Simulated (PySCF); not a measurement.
CH3AlBrFO, SMILES C[O][Al]([Br])[F]. Atoms are numbered in the order given.

```xyz
8

Al     0.6792    -0.5165     0.0000
F      2.3329    -0.5058     0.0000
Br    -0.4293     1.4316     0.0000
O     -0.1129    -1.9937     0.0000
C     -1.4224    -2.4925     0.0000
H     -1.5903    -3.1216    -0.8914
H     -1.5903    -3.1216     0.8914
H     -2.1828    -1.6898     0.0000
```
Charge 0, spin multiplicity 1.

The structure is a stationary point at B3LYP-D3(BJ)/def2-SVP. The structure was generated by enumeration; whether it is a known compound was not checked. Other conformers were not sampled.

Method: PBE/def2-TZVP (PySCF).

ESP charges are fitted to the potential on shells at 1.4 to 2.0 van der Waals radii. Atomic charges (e):

| atom | Mulliken | IAO | ESP fit | Löwdin | meta-Löwdin |
|---|---|---|---|---|---|
| Al1 | 0.61 | 1.23 | 0.86 | -0.39 | 1.15 |
| F2 | -0.29 | -0.54 | -0.38 | ___ | -0.50 |
| Br3 | -0.21 | -0.28 | -0.23 | 0.31 | -0.28 |
| O4 | -0.26 | -0.63 | -0.32 | ___ | -0.59 |
| C5 | -0.21 | -0.20 | -0.31 | ___ | -0.12 |
| H6 | 0.12 | 0.15 | 0.14 | 0.11 | 0.12 |
| H7 | 0.12 | 0.15 | 0.14 | 0.11 | 0.12 |
| H8 | 0.12 | 0.13 | 0.09 | 0.11 | 0.10 |

**Question.** Some entries are withheld; supply them. (An estimate is asked for; the answer gives what the named calculation found.)

**Answer.** 
- F2, Löwdin: 0.01
- O4, Löwdin: 0.11
- C5, Löwdin: -0.36
